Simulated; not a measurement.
U I, 92 electrons, occupied as [Rn] 5f3 6d2.5 7s0.5 (fractional occupations, a model configuration). Method: Dirac Kohn-Sham, PBE, spin-unpolarised, spherical densities, point nucleus; open shells are shared between the two j in proportion to 2j + 1; computed with a radial shooting solver on a logarithmic mesh with Libxc functionals.

Unscreened Slater integrals over Kohn-Sham orbitals (eV). Large and small components are both included.

\begin{tabular}{lr}
integral & value \\ \hline
F0(6d5/2,6d5/2) & 6.8551 \\
F2(6d5/2,6d5/2) & 3.3794 \\
F4(6d5/2,6d5/2) & 2.1698 \\
F0(6d5/2,5f7/2) & 8.7978 \\
F2(6d5/2,5f7/2) & 2.7582 \\
F4(6d5/2,5f7/2) & 1.4732 \\
G1(6d5/2,5f7/2) & 1.9779 \\
G3(6d5/2,5f7/2) & 1.3389 \\
G5(6d5/2,5f7/2) & 0.97091 \\
F0(6d5/2,6d3/2) & 7.1312 \\
F2(6d5/2,6d3/2) & 3.5239 \\
G2(6d5/2,6d3/2) & 3.5142 \\
G4(6d5/2,6d3/2) & 2.2630 \\
F0(6d5/2,5f5/2) & 8.8557 \\
F2(6d5/2,5f5/2) & 2.6933 \\
F4(6d5/2,5f5/2) & 1.4184 \\
G1(6d5/2,5f5/2) & 1.8152 \\
G3(6d5/2,5f5/2) & 1.2518 \\
G5(6d5/2,5f5/2) & 0.91364 \\
F0(5f7/2,5f7/2) & 16.173 \\
F2(5f7/2,5f7/2) & 7.7366 \\
F4(5f7/2,5f7/2) & 4.9550 \\
F6(5f7/2,5f7/2) & 3.6038 \\
F0(5f7/2,6d3/2) & 9.3915 \\
F2(5f7/2,6d3/2) & 3.1299 \\
G3(5f7/2,6d3/2) & 1.5868 \\
G5(5f7/2,6d3/2) & 1.1494 \\
F0(5f7/2,5f5/2) & 16.482 \\
F2(5f7/2,5f5/2) & 7.9080 \\
F4(5f7/2,5f5/2) & 5.0712 \\
G2(5f7/2,5f5/2) & 7.8995 \\
G4(5f7/2,5f5/2) & 5.0670 \\
G6(5f7/2,5f5/2) & 3.6876 \\
F0(6d3/2,6d3/2) & 7.4402 \\
F2(6d3/2,6d3/2) & 3.7083 \\
F0(6d3/2,5f5/2) & 9.4601 \\
F2(6d3/2,5f5/2) & 3.0663 \\
G1(6d3/2,5f5/2) & 2.1814 \\
G3(6d3/2,5f5/2) & 1.4941 \\
F0(5f5/2,5f5/2) & 16.804 \\
F2(5f5/2,5f5/2) & 8.0939 \\
F4(5f5/2,5f5/2) & 5.1984 \\
\end{tabular}

Cost: the run behind this needed 0.2 s of wall time on one thread (processor not recorded).
